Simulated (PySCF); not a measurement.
## Working with the constants of LiAt

RHF-CCSD(T) constants of LiAt, ¹Σ⁺ (singlet), closed shell (PySCF, scalar-relativistic core potentials, basis sets Li def2-SVPD, At def2-SVPD with ECP60; masses 7.0160 and 209.9871 u):

- ωe: 443.4 cm⁻¹
- ωexe: 2.64 cm⁻¹
- Be: 0.38828 cm⁻¹
- αe: 0.00374 cm⁻¹
- De to Li + At: 3.31 eV

**Question.** What force constant and bond length do these constants imply?

**Answer.** Reduced mass μred = 6.7892 u; k = 5.8918×10⁻⁷·μred·ωe² (u, cm⁻¹, mdyn/Å) = 0.786 mdyn/Å; Re = √(16.8576/(μred·Be)) (u, cm⁻¹, Å) = 2.529 Å.

**Question.** Estimate the centrifugal constant D from the Kratzer relation and find the Dunham coefficient a1.

**Answer.** D = 4Be³/ωe² = 1.19e-06 cm⁻¹; a1 = −1 − αeωe/(6Be²) = -2.83.

Correlated steps freeze 4 core orbitals. Correlated levels converge slowly with the basis: in double zeta they bind strong bonds too weakly, by up to about 1 eV, and carry superposition errors of some tenths. Spin–orbit coupling is left out, which matters for elements this heavy, above all for dissociation energies. Where the molecule has an RHF reference, its open-shell atoms are computed with UHF.
